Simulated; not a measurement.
`CC[SiH](N)[SiH3]` + `CCCCS` → `N[SiH]([SiH3])S` + `CCCCCC`  (formal exchange of groups at the Si–C bond)

Gas-phase electronic energies from the program, PBE0-D4/def2-TZVP geometries. CCSD(T)/CBS adds triple-zeta CCSD(T) − MP2 to the extrapolated MP2 energy (def2 sets, frozen cores). DFT in def2-TZVPP. B3LYP here is the variant with VWN-RPA as its local correlation; programs differ in this. One conformer a species, not always the lowest.

| level | ΔE (kcal/mol) | difference from CCSD(T)/CBS |
| --- | --- | --- |
| PBE-D4 | -18.0 | 0.7 |
| PBE0-D4 | -18.6 | 0.1 |
| B3LYP-D4 | -18.2 | 0.5 |
| ωB97X-V | -18.3 | 0.4 |
| ωB97M-V | -18.4 | 0.3 |
| PBE | -17.2 | 1.5 |
| PBE0 | -17.9 | 0.8 |
| HF/def2-TZVPP | -17.9 | 0.8 |
| MP2/def2-TZVPP | -19.1 | -0.4 |
| CCSD/def2-TZVPP | -18.4 | 0.3 |
| CCSD(T)/def2-TZVPP | -18.4 | 0.3 |
| HF/def2-QZVPP | -17.8 | 0.9 |
| MP2/def2-QZVPP | -19.2 | -0.5 |
| SCS-MP2/def2-QZVPP | -18.5 | 0.2 |
| MP2/CBS(def2) | -19.3 | -0.6 |
| CCSD/CBS(def2) | -18.7 | 0.0 |
| CCSD(T)/CBS | -18.7 | 0 |

Largest T1 diagnostic among the species: 0.012.

The D4 term adds −1.3 kcal/mol with B3LYP and −0.7 kcal/mol with PBE0; it sums over pairs of atoms, weighted by their polarisabilities, and B3LYP, whose exchange is more repulsive, gets the larger term.

CCSD(T)/CBS has its own doubt, a few kJ/mol and more with outer-core shells, so smaller differences from it don't rank the levels.

Wall times of runs on species here (11 to 20 atoms): PBE-D4/def2-TZVPP single point (4 runs), 2.5 to 7 s each on 2 to 4 threads, plus one NVIDIA H100 GPU for 2 of the runs; PBE0-D4/def2-TZVP vibrational analysis (3 runs), 86 s to 4.7 min each on 2 to 4 threads, plus one NVIDIA H100 GPU for one of the runs. They ran on various AMD EPYC, Arm Neoverse and Intel Xeon processors. The hosts and some GPUs were shared with other jobs. The program was a development build.
